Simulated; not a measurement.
Basis-set extrapolation for C6H12O, SMILES `CCCC(=O)CC` (PBE0-D4/def2-TZVP geometry, frozen core). Multiplicity 1, RHF reference.

```csv
,def2-TZVPP,def2-QZVPP
HF,-309.184576,-309.198916
MP2 correlation,-1.261878,-1.344834
CCSD(T) correlation,-1.376883,not run
```

Energies in hartree. Use E(X) = E(∞) + A·exp(−7.88·√X) for Hartree–Fock and E(X) = E(∞) + B·X^(−2.97) for correlation, with X = 3 and 4, and add CCSD(T) minus MP2 of the smaller set to the MP2 limit.

Task: What is the CCSD(T) energy at the basis-set limit?

Result: HF limit: -309.198916 + (-0.014340) × 0.13774 = -309.20089. MP2 limit: -1.344834 + (-0.082956) × 0.74074 = -1.40628. Higher-order term: -1.376883 − (-1.261878) = -0.11501. Total: -310.72218 hartree, 100.9 kcal/mol below CCSD(T)/def2-TZVPP.

Wall-clock time of a run on this molecule: CCSD(T)/def2-TZVPP single point, 23 s. It ran on one NVIDIA H100 GPU, with 2 threads of AMD EPYC 7R13. Shared host and GPU; development build.
